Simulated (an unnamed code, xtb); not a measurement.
## Relative energy of two isomers of C2H10OSSi3

Structure X is `C=CS[SiH2][SiH2]O[SiH3]`, a singlet and structure Y is `C=C[Si@@H](O[SiH3])[SiH2]S`, a singlet. Both are isolated molecules in the gas phase, relaxed with B3LYP-D3(BJ)/def2-SVP; each stands in its lowest conformer found.

**Question.** Which of the two would you expect CCSD(T)/def2-SVP + ΔMP2/def2-TZVPP electronic energies to favour?

**Answer.** Structure Y; the calculation gives E(Y) − E(X) = −44.2 kJ/mol.

The same difference at several levels:

```
                             level               geometry  E(Y) − E(X) (kJ/mol)  departure from the last row (kJ/mol)  job, with rough time for the two
             B3LYP-D3(BJ)/def2-SVP  B3LYP-D3(BJ)/def2-SVP                   −36.7                                  +7.5             optimisation, 4.3 min
                       HF/def2-SVP  B3LYP-D3(BJ)/def2-SVP                   −56.5                                 −12.3           part of the CCSD(T) run
                      MP2/def2-SVP  B3LYP-D3(BJ)/def2-SVP                   −39.7                                  +4.5           part of the CCSD(T) run
                  CCSD(T)/def2-SVP  B3LYP-D3(BJ)/def2-SVP                   −40.6                                  +3.7                      single point
CCSD(T)/def2-SVP + ΔMP2/def2-TZVPP  B3LYP-D3(BJ)/def2-SVP                   −44.2                                                      single point, 89 s
```

As drawn, Y has 1 C–Si, 1 S–H in place of 1 C–S, 1 Si–H.

None of the levels shown reverses the order. The largest departure from CCSD(T)/def2-SVP + ΔMP2/def2-TZVPP is that of HF/def2-SVP, 12.3 kJ/mol. Levels run at GFN2-xTB geometries aren't shown. The last row adds to CCSD(T) the change of the MP2 difference between the two basis sets, here −3.7 kJ/mol.

With thermal terms from frequencies at re-optimised GFN2-xTB minima (ideal gas, soft modes damped towards free rotors, one conformer each, 298.15 K, 1 atm): the zero-point term adds −0.8 kJ/mol; ΔH is −44.6 and ΔG −44.9 kJ/mol.

The correlated steps freeze 23 core orbitals. Mirror images aren't counted in ΔG. Codes used: unnamed code, xtb 6.7.1; the last row on 4 threads of Arm Neoverse V2 on a shared host.

Wall-clock times with 17 atoms in the input: unnamed code (10 runs), 0.24 s to 2.3 min each. They ran on 4 threads of Arm Neoverse V2. Each time covers all that its run computed. The machines were shared, so the times are rough. The unnamed code was a development build.
